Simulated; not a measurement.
Eu+, 62 electrons, occupied as [Kr] 4d10 4f7.25 5s2 5p5.75 6s1 (fractional occupations, a model configuration). Calculated with a radial shooting solver on a logarithmic mesh with Libxc functionals: Dirac Kohn-Sham, PBE, spin-unpolarised, spherical densities, finite nucleus; open shells fill j = l - 1/2 first; Fermi nuclear charge, rms radius 5.1115 fm.

Normalised radial functions P(r) = r R(r) (large component), r in bohr:

```
   r/bohr * 4d5/2, o 6s1/2 (the largest magnitude, 1.3, reaches the edge; | marks zero, & curves that meet)
 0.002716                             *o
  0.00432                             *o
 0.006815                             *o
  0.01075                             *o
   0.0171                             *o
  0.02698                             o*
  0.04291                            o|  *
  0.06771                           o |       *
   0.1077                             o             *
   0.1699                             | o            *
   0.2681                             o*
   0.4263       *                 o   |
   0.6726  *                          o
     1.07                 *           |     o
    1.688                           * o
    2.684                  o          *
    4.235                  o          *
    6.682                         o   *
    10.63                             &
```

4d5/2: eigenvalue -137.63 eV, 1 radial node at r = 0.275 bohr, <r> = 0.660 bohr, 90 % of the charge inside 0.992 bohr. 6s1/2: eigenvalue -8.527 eV, 5 radial nodes at r = 0.0272, 0.108, 0.281, 0.655, 1.66 bohr, <r> = 3.86 bohr, 90 % of the charge inside 5.61 bohr.

Run time: the run behind this took 0.21 s on one thread (processor not recorded).
